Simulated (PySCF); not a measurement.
Hf(C5H4OH)Cl3 (O[c-]12->[Hf+]345([Cl])([Cl])([Cl])<-[cH]([cH]->3[cH]->41)[cH]->52, C5H5Cl3HfO): shieldings with and without spin–orbit coupling

Bonds: Hf1-C2 2.530 Å, Hf1-C4 2.483 Å, Hf1-C5 2.457 Å, Hf1-C6 2.465 Å, Hf1-C7 2.489 Å, Hf1-Cl13 2.357 Å, Hf1-Cl14 2.358 Å, Hf1-Cl15 2.372 Å, C2-O3 1.339 Å, C2-C4 1.415 Å, C2-C7 1.420 Å, C4-C5 1.423 Å, C5-C6 1.412 Å, C6-C7 1.421 Å. O3 carries H8; C4 carries H9; C5 carries H10; C6 carries H11; C7 carries H12.

Method: GIAO shieldings at PBE0/pcSseg-1 (x2c-TZVPall-2c with s functions decontracted on Hf, pcSseg-1 with s functions decontracted on Cl), no solvent, finite nuclei, PBE0-D3(BJ)/def2-SVP geometry; PySCF 2.14 with density-fitted X2C routines.

Equivalent atoms are averaged.

Isotropic shieldings, scalar-relativistic X2C:
| atoms | σ (ppm) |
| --- | --- |
| Hf1 | 4497 |
| Cl13/Cl14/Cl15 | 583.1 |
| O3 | 221.0 |
| C2 | 32.2 |
| C4/C7 | 79.4 |
| C5/C6 | 71.4 |
| H8 | 27.03 |
| H9/H12 | 25.32 |
| H10/H11 | 25.10 |

(1) Give the shieldings of the two-component calculation and the changes.

(2) How much does spin–orbit coupling lower the total energy, and what happens to the HOMO–LUMO gap?

## Answers

(1) 
| atoms | place against the nearest atom past Zn | spin change | σ, full (ppm) |
| --- | --- | --- | --- |
| Hf1 | itself | +3173 | 7670 |
| Cl13/Cl14/Cl15 | bonded | +33.4 | 616.5 |
| O3 | 2 bonds away | +0.5 | 221.4 |
| C2 | bonded | +0.3 | 32.5 |
| C4/C7 | bonded | +0.2 | 79.6 |
| C5/C6 | bonded | -0.5 | 70.8 |
| H8 | 3 bonds away | +0.03 | 27.06 |
| H9/H12 | 2 bonds away | 0.00 | 25.32 |
| H10/H11 | 2 bonds away | +0.06 | 25.16 |

Spin change: spin–orbit X2C less spin-free X2C; at a heavy nucleus it also holds the spin-dependent field terms, which shield all compounds of the element alike (a few ppm at F already). Among H and C the largest spin change is at C5/C6 (bonded): deshielded by 0.5 ppm, so its chemical shift rises against a spin-free estimate.

(2) With screened-nuclear spin–orbit coupling the energy falls by 267.2 eV, nearly all of it in the cores of the heavy atoms; the gap goes from 5.66 to 5.60 eV.

Of two timed runs behind this (inputs of 15 atoms), the shorter took 6.1 min of wall time and the longer 24 min, on one thread of Arm Neoverse V2. The hosts were shared with other jobs, which can slow a run.
